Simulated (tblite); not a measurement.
All values are computed: GFN2-xTB (tblite) harmonic vibrations without scaling, gas phase. This tight-binding method is rough: wavenumbers can miss measured ones by several per cent, in bad cases by 10 to 20. Modes of hydrogen on sulfur can be 10 to 20 % off. One conformer each. Open shells enter through the occupations alone, without spin polarisation, and single modes of such species can be off by tens of per cent. Thermal functions are those of the rigid rotor and harmonic oscillator, without mixing of conformers.

Question: Order these by their heat capacity Cp at 200 K, highest first (cal/(mol K)).
A. `[CH2]C[C@](C)(N)C=C` [radical]
B. `C1CCC1[C@H](C)[NH]` [radical]
C. `[CH2]COCCS` [radical]
D. `[H]/N=[C]/[C@@H](C(F)F)C(F)(F)F` [radical]

Answer: D (28.3), A (27.3), C (24.0), B (22.9).

| SMILES | atoms | mass (u) | symmetry number | modes under 300 cm⁻¹ | ZPE (kcal/mol) | S translation (cal/(mol K)) | S rotation | S vibration | S spin | S | Cp |
| --- | --- | --- | --- | --- | --- | --- | --- | --- | --- | --- | --- |
| [H]/N=[C]/[C@@H](C(F)F)C(F)(F)F | 13 | 160.02 | 1 | 7 | 44.1 | 39.2 | 28.4 | 20.8 | 1.4 | 89.7 | 28.3 |
| [CH2]C[C@](C)(N)C=C | 19 | 98.10 | 1 | 7 | 102.6 | 37.7 | 26.4 | 15.0 | 1.4 | 80.5 | 27.3 |
| [CH2]COCCS | 15 | 105.04 | 1 | 7 | 73.4 | 37.9 | 26.5 | 15.7 | 1.4 | 81.5 | 24.0 |
| C[C@H]([NH])C1CCC1 | 19 | 98.10 | 1 | 5 | 105.1 | 37.7 | 26.3 | 12.7 | 1.4 | 78.1 | 22.9 |

Entropies and Cp are for 200 K and 1 bar.

Cost: 4 timed runs behind this (GFN2-xTB harmonic vibrations; inputs of 13 to 19 atoms) took 0.29 to 0.58 s of wall time each, on one thread of Arm Neoverse V1 or Arm Neoverse V2. The hosts were shared with other jobs.
